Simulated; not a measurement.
**Nudged elastic band run: BClFH3O**

Input:

```yaml
crystal:
  periodic: [false, false, false]
  atoms:
    - { symbol: B, position_ang: [0.052867, -0.063072, 0.148592] }
    - { symbol: Cl, position_ang: [-0.069349, 0.551937, 1.895529] }
    - { symbol: H, position_ang: [1.076458, 0.219557, -0.440153] }
    - { symbol: F, position_ang: [-1.1288, -0.014234, -0.546419] }
    - { symbol: O, position_ang: [0.186871, -1.78408, 0.44965] }
    - { symbol: H, position_ang: [-0.655791, -2.137754, 0.089627] }
    - { symbol: H, position_ang: [0.074644, -1.801956, 1.428874] }
basis:
  gaussian: { orbitals: def2-SVP }
hamiltonian:
  xc: revpbe
  dispersion: d4
neb:
  order_check: false
  images: 9
  f_tol: 0.03
  max_iterations: 60
  final_atoms:
    - { symbol: B, position_ang: [-0.04533625, -0.40812514, -0.61268938] }
    - { symbol: Cl, position_ang: [0.35980606, -0.28110148, 3.24439929] }
    - { symbol: H, position_ang: [0.825656, 0.42562556, -0.50439415] }
    - { symbol: F, position_ang: [-0.96232443, -0.32450522, -1.5884248] }
    - { symbol: O, position_ang: [-0.08908507, -1.45311712, 0.27084575] }
    - { symbol: H, position_ang: [-0.83898565, -2.05858426, 0.10392428] }
    - { symbol: H, position_ang: [0.28716935, -0.92979434, 2.11203902] }
  initial_path:
    images:
      - { positions_ang: [[0.052867, -0.063072, 0.148592], [-0.069349, 0.551937, 1.895529], [1.076458, 0.219557, -0.440153], [-1.1288, -0.014234, -0.546419], [0.186871, -1.78408, 0.44965], [-0.655791, -2.137754, 0.089627], [0.074644, -1.801956, 1.428874]] }
      - { positions_ang: [[0.04277144, -0.0508434, 0.11830954], [-0.05579262, 0.44297641, 1.95785471], [1.06795642, 0.17430986, -0.47131442], [-1.13094491, -0.01180192, -0.57010932], [0.16335242, -1.75147607, 0.46834897], [-0.62011902, -2.15159441, 0.05737414], [0.06967625, -1.68117247, 1.46523638]] }
      - { positions_ang: [[0.03267589, -0.0386148, 0.08802708], [-0.04223623, 0.33401581, 2.02018043], [1.05945485, 0.12906271, -0.50247583], [-1.13308982, -0.00936983, -0.59379963], [0.13983385, -1.71887213, 0.48704793], [-0.58444703, -2.16543483, 0.02512127], [0.0647085, -1.56038893, 1.50159875]] }
      - { positions_ang: [[0.02258033, -0.0263862, 0.05774462], [-0.02867985, 0.22505522, 2.08250614], [1.05095327, 0.08381557, -0.53363725], [-1.13523473, -0.00693775, -0.61748995], [0.11631527, -1.6862682, 0.5057469], [-0.54877505, -2.17927524, -0.00713159], [0.05974075, -1.4396054, 1.53796113]] }
      - { positions_ang: [[0.01248477, -0.0141576, 0.02746215], [-0.01512347, 0.11609463, 2.14483185], [1.04245169, 0.03856842, -0.56479867], [-1.13737963, -0.00450566, -0.64118026], [0.0927967, -1.65366427, 0.52444587], [-0.51310306, -2.19311565, -0.03938445], [0.054773, -1.31882186, 1.57432351]] }
      - { positions_ang: [[0.00238922, -0.00192901, -0.00282031], [-0.00156709, 0.00713404, 2.20715757], [1.03395012, -0.00667872, -0.59596009], [-1.13952454, -0.00207358, -0.66487058], [0.06927812, -1.62106034, 0.54314484], [-0.47743108, -2.20695607, -0.07163731], [0.04980525, -1.19803833, 1.61068588]] }
      - { positions_ang: [[-0.00715588, -0.08316823, -0.12479412], [0.07070754, -0.05051307, 2.41460591], [0.99229129, 0.07978214, -0.5776469], [-1.10408452, -0.06655991, -0.84958142], [0.03760548, -1.58747169, 0.48868502], [-0.54974199, -2.17728171, -0.03652499], [0.09727807, -1.14438953, 1.71095651]] }
      - { positions_ang: [[-0.01670097, -0.16440746, -0.24676794], [0.14298217, -0.10816017, 2.62205425], [0.95063247, 0.16624299, -0.55933371], [-1.0686445, -0.13104624, -1.03429227], [0.00593285, -1.55388305, 0.4342252], [-0.62205291, -2.14760735, -0.00141268], [0.14475089, -1.09074073, 1.81122714]] }
      - { positions_ang: [[-0.02624606, -0.24564669, -0.36874175], [0.2152568, -0.16580728, 2.8295026], [0.90897365, 0.25270385, -0.54102053], [-1.03320448, -0.19553256, -1.21900311], [-0.02573979, -1.52029441, 0.37976538], [-0.69436382, -2.11793299, 0.03369964], [0.19222371, -1.03709193, 1.91149777]] }
      - { positions_ang: [[-0.03579116, -0.32688591, -0.49071556], [0.28753143, -0.22345438, 3.03695094], [0.86731482, 0.3391647, -0.52270734], [-0.99776446, -0.26001889, -1.40371396], [-0.05741243, -1.48670576, 0.32530556], [-0.76667473, -2.08825862, 0.06881196], [0.23969653, -0.98344313, 2.01176839]] }
      - { positions_ang: [[-0.04533625, -0.40812514, -0.61268938], [0.35980606, -0.28110148, 3.24439929], [0.825656, 0.42562556, -0.50439415], [-0.96232443, -0.32450522, -1.5884248], [-0.08908507, -1.45311712, 0.27084575], [-0.83898565, -2.05858426, 0.10392428], [0.28716935, -0.92979434, 2.11203902]] }
```

Launched with:

```bash
$ dft run input.yaml --threads 1 --pin off --max-ram 2048MiB --backend cpu --events-out ev --progress --plain --runs-dir out
```

Output, in part (warnings, iteration lines, the closing report on the highest movable image, with atoms numbered from 0):

```
NEB end point (image 0): max|allowed force component| = 1.038e-2 eV/Å (the criterion of neb.relax_end_points is 1.000e-2)
NEB end point (image 10): max|allowed force component| = 1.363e-2 eV/Å (the criterion of neb.relax_end_points is 1.000e-2)
NEB iter   1: max|band force component| = 6.159e0 eV/Å  barrier→ = 2.3062 eV  barrier← = 2.4915 eV  Δτ_max = 0.1924 Å  (278 SCF iters)
NEB iter   2: max|band force component| = 2.713e0 eV/Å  barrier→ = 0.9752 eV  barrier← = 1.1604 eV  Δτ_max = 0.1992 Å  (278 SCF iters)
NEB iter   3: max|band force component| = 2.745e0 eV/Å  barrier→ = 0.7581 eV  barrier← = 0.9433 eV  Δτ_max = 0.1000 Å  (278 SCF iters)
NEB iter   4: max|band force component| = 8.242e-1 eV/Å  barrier→ = 0.6770 eV  barrier← = 0.8623 eV  Δτ_max = 0.1959 Å  (266 SCF iters)
NEB iter   5: max|band force component| = 2.043e0 eV/Å  barrier→ = 0.7369 eV  barrier← = 0.9221 eV  Δτ_max = 0.0716 Å  (263 SCF iters)
NEB iter   6: max|band force component| = 1.265e0 eV/Å  barrier→ = 0.6574 eV  barrier← = 0.8426 eV  Δτ_max = 0.0956 Å  (246 SCF iters)
NEB iter   7: max|band force component| = 6.719e-1 eV/Å  barrier→ = 0.5875 eV  barrier← = 0.7727 eV  Δτ_max = 0.0999 Å  (243 SCF iters)
NEB iter   8: max|band force component| = 6.319e-1 eV/Å  barrier→ = 0.5310 eV  barrier← = 0.7162 eV  Δτ_max = 0.1000 Å  (252 SCF iters)
NEB iter   9: max|band force component| = 5.916e-1 eV/Å  barrier→ = 0.5083 eV  barrier← = 0.6935 eV  CI = image 3  Δτ_max = 0.0998 Å  (238 SCF iters)
NEB iter  10: max|band force component| = 6.667e-1 eV/Å  barrier→ = 0.5268 eV  barrier← = 0.7120 eV  CI = image 3  Δτ_max = 0.0508 Å  (239 SCF iters)
NEB iter  11: max|band force component| = 8.047e-1 eV/Å  barrier→ = 0.5221 eV  barrier← = 0.7073 eV  CI = image 3  Δτ_max = 0.0251 Å  (242 SCF iters)
NEB iter  12: max|band force component| = 2.413e-1 eV/Å  barrier→ = 0.5208 eV  barrier← = 0.7061 eV  CI = image 3  Δτ_max = 0.0378 Å  (243 SCF iters)
NEB iter  13: max|band force component| = 1.068e-1 eV/Å  barrier→ = 0.5205 eV  barrier← = 0.7057 eV  CI = image 3  Δτ_max = 0.0151 Å  (242 SCF iters)
NEB iter  14: max|band force component| = 2.391e-2 eV/Å  barrier→ = 0.5204 eV  barrier← = 0.7056 eV  CI = image 3  Δτ_max = 0.0000 Å  (465 SCF iters)
Total energy: -18002.05152203 eV, -661.5631912058 hartree
Atom 0 at     0.052817    -0.288818    -0.069291 Å, force    -0.009975     0.009895    -0.006518 eV/Å
Atom 1 at    -0.056803     0.157894     2.131096 Å, force    -0.000526     0.004044     0.001038 eV/Å
Atom 2 at     1.072103     0.256907    -0.416785 Å, force     0.000346    -0.001757    -0.000640 eV/Å
Atom 3 at    -1.136414     0.005128    -0.625659 Å, force     0.007310    -0.001942     0.003132 eV/Å
Atom 4 at     0.176663    -1.737238     0.336836 Å, force     0.008266    -0.004740    -0.004659 eV/Å
Atom 5 at    -0.680900    -2.183407     0.172523 Å, force    -0.002746     0.001645     0.002795 eV/Å
Atom 6 at     0.109434    -1.240067     1.496979 Å, force    -0.002676    -0.007145     0.004852 eV/Å
Dipole moment:    -0.130607    -0.516231    -0.111740 e Å
```

The run converged. A vibrational analysis at the climbing image gives one clearly imaginary mode, 835i cm⁻¹: a first-order saddle point. The orbitals stay closed-shell, which can raise the energy where a bond breaks towards radicals; this wasn't checked here.

Final band (atoms are numbered from 1 in the order of the input):

```tsv
image	path coordinate (Å)	energy (eV)	B1–Cl2 (Å)	O5–H7 (Å)	Cl2–H7 (Å)
0	0.00	0.00	1.86	0.99	2.40
1	0.28	0.06	1.91	1.00	2.08
2	0.57	0.29	2.05	1.07	1.79
3	0.85	0.52	2.25	1.26	1.54
4	1.19	0.22	2.53	1.59	1.37
5	1.53	-0.06	2.87	1.86	1.31
6	1.87	-0.15	3.18	2.05	1.31
7	2.21	-0.18	3.43	2.07	1.30
8	2.55	-0.18	3.61	2.02	1.31
9	2.89	-0.18	3.76	1.97	1.31
10	3.23	-0.19	3.88	1.95	1.31
```

The run took 110 s on 1 thread of AMD EPYC 9R45 96-Core Processor (Zen 5), on a shared host, peak memory 0.17 GiB.
